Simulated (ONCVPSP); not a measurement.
## Au (Z = 79) ONCV: all-electron and pseudo phase curves

gold (Au), optimised norm-conserving Vanderbilt (ONCV), made with ONCVPSP 4.0.1 (LDA (Perdew-Zunger), scalar-relativistic). Core [Kr] 4d10 4f14, reference 5s2 5p6 5d10 (charge +1). Waves: 5s: rc 1.00 bohr, ncon 3, nbas 7, qcut 5.8 1/bohr, 1 projector; 5p: rc 1.30 bohr, ncon 4, nbas 8, qcut 9.7 1/bohr, 2 projectors, debl 0.9 Ha; 5d: rc 1.00 bohr, ncon 4, nbas 8, qcut 11.3 1/bohr, local. Local part: the d channel. Core correction: Teter function fitted to the true core (icmod 2), fcfact 0.2.

In the p channel the program set the typed energies aside and used -2.524, 0.250 Ha.

The phase is arctan(r·R′/R) of the radial function R(r), unwrapped; energies in Ha, scanned from -6 to 5 Ha. A pole is an energy at which the radial function vanishes at the test radius. The pseudo phase is shifted by a multiple of π to meet the all-electron one at the reference energy, and phase errors are pseudo minus all-electron; the curves can meet again beyond the range given. Levels narrower than the energy grid can be missing from the lists of poles.

Problem. For each channel, where are the poles, and over which energies does the pseudopotential scatter like the atom?

Solution.

```csv
channel,radius (bohr),reference energy (Ha),"poles, all-electron","poles, pseudo",unbroken range about the reference energy with phases within 0.05 rad,phase error 1 Ha above the reference energy (rad)
s,1.02,-4.31,1.71,3.40,below 3.4,+0.003
p,1.32,-2.52,-0.30,-0.30,the whole range,-0.000
d,1.02,-0.57,none,none,the whole range,-0.006
```

Phases in the d channel:

```csv
E (Ha),all-electron,pseudo
-5.96,1.125,1.090
-5.68,1.105,1.071
-5.40,1.083,1.050
-5.12,1.058,1.026
-4.84,1.031,1.000
-4.56,1.001,0.971
-4.28,0.968,0.938
-4.00,0.929,0.901
-3.72,0.886,0.859
-3.44,0.838,0.812
-3.16,0.781,0.757
-2.88,0.717,0.695
-2.60,0.642,0.622
-2.32,0.556,0.539
-2.04,0.457,0.443
-1.76,0.344,0.334
-1.48,0.218,0.211
-1.20,0.080,0.077
-0.92,-0.065,-0.066
-0.64,-0.212,-0.212
-0.36,-0.355,-0.356
-0.08,-0.489,-0.491
0.20,-0.611,-0.615
0.48,-0.718,-0.725
0.76,-0.812,-0.822
1.04,-0.894,-0.906
1.32,-0.965,-0.980
1.60,-1.026,-1.044
1.88,-1.079,-1.099
2.16,-1.126,-1.148
2.44,-1.167,-1.191
2.72,-1.203,-1.229
3.00,-1.236,-1.263
3.28,-1.265,-1.294
3.56,-1.290,-1.321
3.84,-1.314,-1.346
4.12,-1.335,-1.369
4.40,-1.355,-1.390
4.68,-1.373,-1.410
4.96,-1.389,-1.428
```

Run time: the ONCVPSP run behind this took 2.9 s of wall time on one thread (processor not recorded).
